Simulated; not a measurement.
`BB[SiH2]O` + `[NH2][GeH3]` → `O[SiH2][BH][GeH3]` + `BN`  (redistribution)

Calculated with an electronic-structure code (gas phase, PBE0-D4/def2-TZVP geometries, no zero-point term in ΔE). CBS: MP2 limit from def2 TZ/QZ plus the TZ coupled-cluster correction, frozen cores. This one scheme is used for every species. For Ge outer-core shells are correlated without core-valence functions, which leaves a few kJ/mol of doubt a bond. Scalar relativity is left out up to krypton. One conformer a species, not always the lowest. Close contacts that the SMILES don't draw, and that count in the energies: H···B 1.34 Å in `BB[SiH2]O`.

```csv
species,CCSD/CBS(def2) energy (Eh)
`BB[SiH2]O`,-417.41052
`[NH2][GeH3]`,-2133.80151
`O[SiH2][BH][GeH3]`,-2469.33900
`BN`,-81.92296
```

(1) Work out ΔE.

(2) What do rigid-rotor, harmonic-oscillator terms from PBE0-D4/def2-TZVP frequencies (298.15 K, 1 bar) make of the CCSD(T)/CBS value? (Estimate.)

Largest T1 diagnostic among the species: 0.013.

Results:

(1) ΔE = (-2469.33900) + (-81.92296) − (-417.41052) − (-2133.80151) = -0.04993 Eh = -131.1 kJ/mol. CCSD(T)/CBS gives -119.7 kJ/mol.

(2) The calculation gave: ΔZPE = +2.1 kJ/mol, ΔH = -116.8 kJ/mol, ΔS = 1 J/(mol·K), ΔG = -117.1 kJ/mol.

In def2-TZVPP, CCSD(T) changes the Hartree–Fock value by +66.0 kJ/mol (the triples alone add +11.3 kJ/mol) and MP2 changes it by +80.8 kJ/mol. From PBE to PBE0 (25 % exact exchange), in def2-TZVPP and without D4, ΔE moves by −8.7 kJ/mol. At CCSD(T), def2-SVP lies −31.9 kJ/mol from the extrapolated value and def2-TZVPP −4.8 kJ/mol.

Wall times of runs on species here (6 to 11 atoms): CCSD(T)/def2-SVP single point (4 runs), 0.35 to 6 s each; PBE0-D4/def2-TZVPP single point (4 runs), 0.65 to 2.8 s each; CCSD(T)/def2-TZVPP single point (4 runs), 2.1 s to 1.7 min each; PBE0-D4/def2-TZVP vibrational analysis (4 runs), 9 s to 2.2 min each. They ran on 2 to 4 threads of Arm Neoverse V2 or virtual AMD Turin (where recorded). Some hosts were shared, so the times are rough. The program was a development build.
